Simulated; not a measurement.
A set of 12 reactions (redistribution), with CCSD(T)/CBS values in kJ/mol:

| reaction | ΔE |
| --- | --- |
| `CN[SiH2]N` + `Cl[CH2][ZnH]` → `CN[SiH2]CCl` + `[NH2][ZnH]` | 22.2 |
| `[NH2][AlH][SeH]` + `BN[SiH3]` → `[SiH3][NH][AlH][SeH]` + `BN` | -17.1 |
| `BC[NH][GeH3]` + `[SiH3][SiH3]` → `[SiH3][GeH3]` + `BCN[SiH3]` | -69.9 |
| `O[Si]([SiH3])(Cl)Cl` + `F[CH2][AlH][Br]` → `[SiH3][CH2][AlH][Br]` + `O[Si](F)(Cl)Cl` | -283.4 |
| `C[SiH2][Al]1[CH2][SiH2]1` + `O=[C](O)[GeH3]` → `C[SiH2]C(=O)O` + `[GeH3][Al]1[CH2][SiH2]1` | -40.8 |
| `[OH][GeH2][NH][SiH](O)F` + `[SiH3]S` → `[OH][GeH2][SH]` + `O[SiH](F)N[SiH3]` | -15.5 |
| `[AlH2][NH][SiH3]` + `F[SiH2][SiH2]S` → `F[SiH2][AlH][NH][SiH3]` + `[SiH3]S` | 0.3 |
| `[CH3][GeH]([CH3])[SiH3]` + `C#CC([SiH3])[SiH3]` → `C#[C][GeH]([CH3])[CH3]` + `[SiH3]C([SiH3])[SiH3]` | -45.5 |
| `B[SiH](F)CC` + `[AlH2][BH]Cl` → `B[SiH](F)BCl` + `C[CH2][AlH2]` | 0.7 |
| `N[SiH](F)C[SiH3]` + `N[SiH2]O[Si](N)(Cl)Cl` → `N[SiH](F)[Si](N)(Cl)Cl` + `N[SiH2]OC[SiH3]` | 273.5 |
| `[SiH3]O[SiH](Br)O[SiH3]` + `CC[SiH2][SeH]` → `[SiH3]C[SiH2][SeH]` + `CO[SiH](Br)O[SiH3]` | 148.0 |
| `[OH][GeH]([F])[SiH2]Cl` + `C[SiH2][SiH2]O` → `O[SiH2][SiH2][SiH2]Cl` + `[CH3][GeH]([OH])[F]` | -9.6 |

Isolated molecules relaxed with PBE0-D4/def2-TZVP; ΔE leaves out vibrations. CCSD(T)/CBS is the MP2 limit (def2-TZVPP, def2-QZVPP) plus CCSD(T) − MP2 in def2-TZVPP, frozen cores. This one scheme is used for every species. Functionals use def2-TZVPP. B3LYP here is the variant with VWN-RPA as its local correlation; programs differ in this. For Br, Ge, Se outer-core shells are correlated without core-valence functions, which leaves a few kJ/mol of doubt a bond. Scalar relativity is left out up to krypton. One conformer a species, not always the lowest.

Task: Give the mean, mean absolute and largest difference (level minus CCSD(T)/CBS, kJ/mol) for: PBE0-D4, B3LYP-D4, ωB97X-V, PBE, r2SCAN, PBE0, B3LYP, HF/def2-TZVPP, CCSD/def2-TZVPP, CCSD(T)/def2-TZVPP, HF/def2-QZVPP, SCS-MP2/def2-QZVPP, HF/CBS(def2), MP2/CBS(def2). (Best estimate.)

Result: the program gave:
```json
{"level": "PBE0-D4", "mean": "1.7", "mean absolute": "7.6", "largest": "21.7"}
{"level": "B3LYP-D4", "mean": "1.4", "mean absolute": "6.2", "largest": "21.0"}
{"level": "ωB97X-V", "mean": "0.8", "mean absolute": "3.9", "largest": "15.2"}
{"level": "PBE", "mean": "2.2", "mean absolute": "13.0", "largest": "-39.2"}
{"level": "r2SCAN", "mean": "1.1", "mean absolute": "4.8", "largest": "11.1"}
{"level": "PBE0", "mean": "1.7", "mean absolute": "8.1", "largest": "-21.7"}
{"level": "B3LYP", "mean": "1.4", "mean absolute": "7.5", "largest": "21.3"}
{"level": "HF/def2-TZVPP", "mean": "-0.1", "mean absolute": "6.8", "largest": "-22.6"}
{"level": "CCSD/def2-TZVPP", "mean": "-0.1", "mean absolute": "1.6", "largest": "3.1"}
{"level": "CCSD(T)/def2-TZVPP", "mean": "-0.1", "mean absolute": "1.5", "largest": "4.2"}
{"level": "HF/def2-QZVPP", "mean": "-0.2", "mean absolute": "7.5", "largest": "-23.4"}
{"level": "SCS-MP2/def2-QZVPP", "mean": "-0.6", "mean absolute": "3.2", "largest": "-8.9"}
{"level": "HF/CBS(def2)", "mean": "-0.2", "mean absolute": "7.6", "largest": "-23.5"}
{"level": "MP2/CBS(def2)", "mean": "-0.6", "mean absolute": "4.1", "largest": "-16.5"}
```

The largest T1 diagnostic in the set is 0.016, for `[NH2][ZnH]` (customary mark 0.02).

CCSD(T)/CBS is a level of theory with its own doubt, and the functionals carry their triple-zeta basis error, so these figures describe this set and don't rank the functionals.

Wall times of runs on species here (5 to 14 atoms): PBE0-D4/def2-TZVPP single point (47 runs), 0.65 to 9 s each on 2 to 4 threads, plus one NVIDIA H100 GPU for 7 of the runs; B3LYP-D4/def2-TZVPP single point (47 runs), 0.8 to 12 s each on 2 to 4 threads, plus one NVIDIA H100 GPU for 7 of the runs; CCSD(T)/def2-QZVPP single point, 18 s on 2 threads; MP2/def2-QZVPP single point (44 runs), 4.1 to 49 s each on 2 to 4 threads, plus one NVIDIA H100 GPU for 7 of the runs; PBE0-D4/def2-TZVP vibrational analysis (26 runs), 9 s to 3.7 min each on 2 to 4 threads; CCSD(T)/def2-TZVPP single point (45 runs), 2.1 s to 15 min each on 2 to 4 threads, plus one NVIDIA H100 GPU for 7 of the runs. They ran on various AMD EPYC, Arm Neoverse and Intel Xeon processors (where recorded). Some hosts and some GPUs were shared with other jobs. The program was a development build.
